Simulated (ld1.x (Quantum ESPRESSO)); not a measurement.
# Configuration tests for neptunium (TM)

Np, norm-conserving Troullier–Martins (Kleinman–Bylander form), made with ld1.x (Quantum ESPRESSO) 7.5 (PBE, fully relativistic). Core [Xe] 4f14 5d10, reference 5f4 6s2 6p6 6d1 7s0 7p0 (charge +2). Waves: 6p (bound): rc 2.95 bohr; 6d (bound): rc 3.65 bohr; 5f (bound): rc 1.15 bohr; 6s (bound): rc 2.05 bohr. Local part: the s channel. Core correction: a·sin(br)/r model core, default radius (core density twice the valence density).

Open shells are filled in proportion to 2j + 1 (rel_dist='average').

Energies are relative to the spin-unpolarised reference configuration 5f4 6s2 6p6 6d1 7s0 7p0; without spin polarisation the order of configurations can differ from experiment. Not all tests gave a result: 1 of 7 tests not solved or not reliable.

```json
{"valence configuration": "5f4 6s2 6p6 6d1 7s2 7p0", "charge": "0", "ΔE all-electron (eV)": "-19.082", "error AE − PS (meV)": "+1253"}
{"valence configuration": "5f4 6s2 6p6 6d1 7s1 7p0", "charge": "+1", "ΔE all-electron (eV)": "-12.255", "error AE − PS (meV)": "+809"}
{"valence configuration": "5f4 6s2 6p6 6d0 7s0 7p0", "charge": "+3", "ΔE all-electron (eV)": "18.318", "error AE − PS (meV)": "-6.6"}
{"valence configuration": "5f4 6s2 6p6 6d2 7s1 7p0", "charge": "0", "ΔE all-electron (eV)": "-16.983", "error AE − PS (meV)": "+599"}
{"valence configuration": "5f4 6s1 6p6 6d1 7s2 7p0", "charge": "+1", "ΔE all-electron (eV)": "35.676", "error AE − PS (meV)": "+2204"}
```

**Question.** What are ΔE and the potential's error for 5f4 6s2 6p6 6d2 7s0 7p0?

**Answer.** ΔE = -10.609 eV all-electron; the error (AE − PS) is -3.3 meV.

Levels in the configuration 5f4 6s1 6p6 6d1 7s2 7p0:

```tsv
level	all-electron (eV)	pseudo (eV)
5f j=5/2	-15.286	-14.059
5f j=7/2	-14.247	-13.044
6s j=1/2	-60.158	-59.015
6p j=1/2	-41.336	-40.326
6p j=3/2	-31.234	-30.349
6d j=3/2	-10.375	-9.722
6d j=5/2	-9.607	-8.988
7s j=1/2	-10.681	-11.294
```

An occupied level of the Bessel-basis test differs from the generator's by 0.95 Ry, so cutoffs and ghosts were not judged.

Timing: the run behind this needed 2.8 s on one thread (processor not recorded).
